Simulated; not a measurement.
Reactions of C$_{5}$H$_{12}$S, SMILES `CC(C)CCS`.

Calculated with an electronic-structure code (gas phase, PBE0-D4/def2-TZVP geometries, no zero-point term in ΔE). CBS: MP2 limit from def2 TZ/QZ plus the TZ coupled-cluster correction, frozen cores. This one scheme is used for every species. DFT in def2-TZVPP. Elements past krypton have def2 core potentials. For Sb outer-core shells are correlated without core-valence functions, which leaves a few kJ/mol of doubt a bond. Each species was taken in one conformer, which may not be the lowest. Close contacts that the SMILES don't draw, and that count in the energies: S···Al 2.56 Å in `[CH3][AlH][O]CS`.

| reaction | PBE-D4 (eV) | PBE0-D4 (eV) |
| --- | --- | --- |
| `CC(C)CCS` → `CCCCSC` | 0.04 | 0.06 |
| `CC(C)CCS` + `[CH3][AlH][OH]` → `[CH3][AlH][O]CS` + `CC(C)C` | 0.15 | 0.20 |
| `CC(C)CCS` + `[NH2][SbH][OH]` → `C[O][SbH][NH2]` + `CCCCS` | 0.52 | 0.55 |
| `CC(C)CCS` + H–F → `CC(C)CF` + CH₃SH | 0.37 | 0.41 |
| `CC(C)CCS` + HCl → `CC(C)CCCl` + H₂S | 0.07 | 0.07 |
| `CC(C)CCS` + `[OH][Al]([F])[F]` → `C[O][Al]([F])[F]` + `CCCCS` | 0.64 | 0.65 |
| `CC(C)CCS` + H₂S → `SCCS` + `CCC` | 0.06 | 0.09 |
| `CC(C)CCS` + `CB(O)S` → `CSB(C)O` + `CCCCS` | 0.11 | 0.13 |
| `CC(C)CCS` + `OBCl` → `SCOBCl` + `CC(C)C` | 0.46 | 0.50 |
| `CC(C)CCS` + H₂ → `CCC(C)C` + H₂S | -0.65 | -0.70 |

Question: Give the CCSD(T)/CBS values in the same order. (Best estimate.)

Answer: Computed: 0.10, 0.35, 0.59, 0.49, 0.07, 0.70, 0.14, 0.16, 0.54, -0.70 eV.

Largest T1 diagnostic: 0.014, for `[NH2][SbH][OH]`.

Wall times of runs on species here (2 to 18 atoms): PBE-D4/def2-TZVPP single point (24 runs), 0.1 to 20 s each on 2 to 4 threads, plus one NVIDIA H100 GPU for 4 of the runs; PBE0-D4/def2-TZVP vibrational analysis (17 runs), 0.15 s to 4.7 min each on 2 to 4 threads. They ran on various AMD EPYC, Arm Neoverse and Intel Xeon processors (where recorded). Some hosts and some GPUs were shared, and the program was a development build.
